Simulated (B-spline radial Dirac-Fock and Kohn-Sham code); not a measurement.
# Binding energies of Pa²⁺ at several levels of theory

System: protactinium as Pa²⁺ in the configuration [Rn] 5f2 6d1.

The density-functional columns are spherical, spin-unpolarised Dirac-Kohn-Sham results without Breit or QED terms: −ε is minus the orbital energy of the initial state and ΔSCF the difference of two total energies. The reference in the last column comes from Dirac-Fock ΔSCF + Breit + QED. All numbers are from a radial finite-basis atomic code, in eV; a selection of levels is shown. For the 1s level of heavy atoms much of the gap between ΔSCF and the reference is the Breit and QED part, -708.1 eV here; for other levels the error of the functional can be larger.

```tsv
level	PBE −ε	PBE ΔSCF	LDA −ε	LDA ΔSCF	Dirac-Fock
K	112641.8	113401.2	112558.8	113315.2	112612.4
L1	20961.7	21106.6	20948.3	21093.5	21132.9
L2	20225.4	20415.6	20218.7	20409.0	20331.9
L3	16600.4	16748.9	16597.5	16746.1	16749.3
M1	5280.4	5324.4	5276.8	5321.0	5390.9
M2	4941.3	4989.3	4939.7	4987.8	5029.8
M3	4108.6	4149.8	4108.0	4149.4	4199.4
M4	3562.2	3612.1	3562.4	3612.4	3629.1
M5	3392.2	3439.9	3392.4	3440.2	3462.0
N1	1344.5	1364.5	1342.7	1362.8	1410.5
N2	1191.4	1211.5	1190.5	1210.7	1248.0
N3	975.6	993.9	974.7	993.1	1030.8
N4	729.1	747.6	729.0	747.4	770.5
N5	689.3	707.3	689.1	707.1	730.4
N6	365.8	384.4	366.2	384.8	386.4
N7	355.5	373.9	355.9	374.3	376.4
O1	305.6	316.0	305.8	316.3	331.4
O2	246.7	256.8	247.0	257.2	266.8
O3	196.5	205.8	196.5	205.8	216.9
O4	109.9	118.4	110.0	118.6	119.3
O5	102.5	110.8	102.6	111.0	111.8
O6,7	14.93	21.03	15.18	21.29	18.46
P1	58.17	64.23	58.49	64.57	66.47
P2	41.30	46.95	41.60	47.27	46.05
P3	33.09	38.28	33.27	38.48	37.46
P4,5	13.98	17.85	14.20	18.06	16.92
```

Task: Order the estimates of the K (1s) level by their distance from the Dirac-Fock value, nearest first.
A. PBE ΔSCF
B. LDA −ε
C. LDA ΔSCF
D. PBE −ε

Result: D (29.4 eV), B (53.6 eV), C (702.8 eV), A (788.8 eV).

An eigenvalue near the reference for a deep level is a cancellation of errors: it lacks relaxation, carries self-interaction and omits Breit and QED terms.

Values without a named source are computed, but for edge energies of neutral atoms, which are taken from tables.
